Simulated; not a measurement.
Question: The mean radii <r> (bohr) of the occupied orbitals of an atom or ion are listed with their occupations. Method: scalar-relativistic Kohn-Sham, PBE, spin-polarised, spherical densities, finite nucleus; Fermi nuclear charge, rms radius of each element as measured or else 0.836 A^(1/3) + 0.57 fm; computed with a radial shooting solver on a logarithmic mesh with Libxc functionals.

orbital  occ.      <r>
1s up       1  0.01260
1s down     1  0.01260
2s up       1  0.05285
2s down     1  0.05285
2p up       3  0.05000
2p down     3  0.05000
3s up       1   0.1365
3s down     1   0.1365
3p up       3   0.1419
3p down     3   0.1419
3d up       5   0.1295
3d down     5   0.1295
4s up       1   0.2938
4s down     1   0.2938
4p up       3   0.3187
4p down     3   0.3187
4d up       5   0.3297
4d down     5   0.3296
4f up       7   0.3211
4f down     7   0.3210
5s up       1   0.5996
5s down     1   0.5984
5p up       3   0.6750
5p down     3   0.6732
5d up       5   0.7731
5d down     5   0.7708
6s up       1    1.221
6p up       3    1.421
6p down     3    1.437
5f up       4   0.9909

Name the element and its charge. Open shells, if any, are filled with parallel spins first.

Answer: Z = 97, berkelium, charge +8: Bk8+ in [Xe] 4f14 5d10 5f4 6s1 6p6. The 1s radius gives Z: for a bare nucleus <r> = (2 gamma + 1)/(2Z) with gamma = sqrt(1 - (Z/c)^2), 0.01244 bohr for Z = 97, and screening makes it slightly larger (0.01260 here). The occupations add up to 89, and the charge is Z minus that.

The run behind this took 0.32 s on one thread (processor not recorded).
